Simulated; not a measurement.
Species: neutral radon. Configuration: [Rn]. Method: scalar-relativistic Kohn-Sham, HCTH/407, spin-polarised, spherical densities, finite nucleus; Fermi nuclear charge, rms radius 5.6915 fm; computed with a radial shooting solver on a logarithmic mesh with Libxc functionals.

Unscreened Slater integrals over Kohn-Sham orbitals (eV). They are taken over the spin-up orbitals.

F0(6p,6p): 9.9752
F2(6p,6p): 5.3326
F0(6p,6s): 11.209
G1(6p,6s): 6.7431
F0(6p,5d): 12.460
F2(6p,5d): 3.7799
G1(6p,5d): 1.2343
G3(6p,5d): 1.1027
F0(6p,5p): 12.729
F2(6p,5p): 3.0243
G0(6p,5p): 0.49165
G2(6p,5p): 0.66937
F0(6s,6s): 13.204
F0(6s,5d): 15.696
G2(6s,5d): 2.9017
F0(6s,5p): 16.226
G1(6s,5p): 1.2847
F0(5d,5d): 22.881
F2(5d,5d): 12.077
F4(5d,5d): 8.1502
F0(5d,5p): 25.055
F2(5d,5p): 12.925
G1(5d,5p): 15.956
G3(5d,5p): 10.005
F0(5p,5p): 28.134
F2(5p,5p): 15.201

Timing: the calculation behind this took 0.33 s (wall time) on one thread (processor not recorded).
